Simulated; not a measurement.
Basis-set extrapolation for CH6F2Si2, SMILES `F[SiH2]C(F)[SiH3]` (PBE0-D4/def2-TZVP geometry, frozen core). Multiplicity 1, RHF reference.

```
                      def2-TZVPP   def2-QZVPP
                 HF  -818.278671  -818.308078
    MP2 correlation    -0.915796    -0.994772
CCSD(T) correlation    -0.993518      not run
```

Energies in hartree. Use E(X) = E(∞) + A·exp(−7.88·√X) for Hartree–Fock and E(X) = E(∞) + B·X^(−2.97) for correlation, with X = 3 and 4, and add CCSD(T) minus MP2 of the smaller set to the MP2 limit.

Question: What is the CCSD(T) energy at the basis-set limit?

Answer: HF limit: -818.308078 + (-0.029407) × 0.13774 = -818.31213. MP2 limit: -0.994772 + (-0.078976) × 0.74074 = -1.05327. Higher-order term: -0.993518 − (-0.915796) = -0.07772. Total: -819.44312 hartree, 4.65 eV below CCSD(T)/def2-TZVPP.

Wall-clock times of runs on this molecule (11 atoms): PBE0-D4/def2-TZVPP single point, 3.3 s; CCSD(T)/def2-TZVPP single point, 3.3 min. They ran on 4 threads of Arm Neoverse V1. The hosts were shared, so the times are rough. The program was a development build.
